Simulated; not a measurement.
Results of a calculation; reference values are marked as such.
Cf71+, 27 electrons, occupied as [Ar] 3d9. Code: a radial shooting solver on a logarithmic mesh with Libxc functionals. Model: scalar-relativistic Kohn-Sham, exchange-only LDA, spin-polarised, spherical densities, point nucleus; open shells are filled with parallel spins first (spin-orbit coupling, left out, can overturn this in heavy ions).

Normalised radial functions P(r) = r R(r), r in bohr:

r,3s up
0.0007903,0.6154
0.0008769,0.6544
0.0009808,0.6982
0.001088,0.7404
0.001208,0.7839
0.001351,0.8318
0.001499,0.8771
0.001676,0.9262
0.00186,0.9716
0.002081,1.0196
0.002309,1.0624
0.002562,1.1027
0.002865,1.1421
0.003179,1.1735
0.003556,1.2002
0.003946,1.2167
0.004413,1.2231
0.004897,1.2165
0.005434,1.1955
0.006078,1.1540
0.006744,1.0955
0.007543,1.0080
0.00837,0.9018
0.009362,0.7584
0.01039,0.5968
0.01153,0.4076
0.01289,0.1737
0.01431,-0.0689
0.016,-0.3525
0.01775,-0.6294
0.01986,-0.9313
0.02204,-1.2021
0.02445,-1.4483
0.02735,-1.6661
0.03035,-1.8041
0.03394,-1.8607
0.03766,-1.8088
0.04212,-1.6237
0.04674,-1.3239
0.05186,-0.9022
0.05801,-0.3272
0.06437,0.2917
0.072,1.0039
0.07989,1.6557
0.08936,2.2833
0.09915,2.7412
0.11,3.0349
0.1231,3.1389
0.1365,3.0366
0.1527,2.7393
0.1695,2.3369
0.1895,1.8347
0.2103,1.3667
0.2334,0.9472
0.261,0.5846
0.2896,0.3417
0.324,0.1724
0.3595,0.0820
0.4021,0.0324
0.4461,0.0120

3s up: eigenvalue -11312.9 eV, 2 radial nodes at r = 0.0139, 0.0614 bohr, <r> = 0.131 bohr, 90 % of the charge inside 0.192 bohr.

Cost: the calculation behind this needed 0.15 s of wall time on one thread (processor not recorded).
